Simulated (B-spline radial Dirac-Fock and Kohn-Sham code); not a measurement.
# Subshell cross sections of No⁶⁺, photon energy 241 eV

System: the No⁶⁺ ion in the configuration 1s2 2s2 2p6 3s2 3p6 3d10 4s2 4p6 4d10 4f14 5s2 5p6 5d10 5f10 6s2 6p6.

Input of the calculation (task.json; shells as n, l, electrons):

```json
{"items": [{
  "Z": 102,
  "q": 6,
  "cfg": [[1, 0, 2], [2, 0, 2], [2, 1, 6], [3, 0, 2], [3, 1, 6], [3, 2, 10], [4, 0, 2], [4, 1, 6], [4, 2, 10], [4, 3, 14], [5, 0, 2], [5, 1, 6], [5, 2, 10], [5, 3, 10], [6, 0, 2], [6, 1, 6]],
  "A": 259,
  "rrms": 5.8989,
  "do": ["binding", "quiet", "photo"],
  "hv": [58.3, 62.4, 81.3, 100, 113.0, 150, 196.0, 241.0, 800, 4000, 5414.7, 7170.0, 7870.0, 12000, 30000, 100000]
}]}
```

Launch: `python xray_run.py task.json out`

Method: independent-particle photoionisation in a Dirac-Hartree-Slater potential with a Latter tail, all multipoles, thresholds from Dirac-Fock ΔSCF. Computed with an atomic code on a B-spline grid. The asymmetry parameter β is from the dipole term alone. Kinetic energies are from the vacuum level. Open shells are spread statistically over j, without multiplet splitting.

```tsv
subshell	electrons	binding (eV)	kinetic (eV)	σ (kb)	β
O6 (5f5/2)	4.29	101.1	139.9	75.9	1.70
O7 (5f7/2)	5.71	98.29	142.7	74.7	1.58
P1 (6s)	2	157.6	83.38	37.1	-0.37
P2 (6p1/2)	2	125.8	115.2	61.5	0.95
P3 (6p3/2)	4	103.3	137.7	?	?
```

**Question.** What are σ and β for P3 (6p3/2)?

**Answer.** σ = 101 kb, the largest of all subshells and 29 % of the total, and β = -0.38.
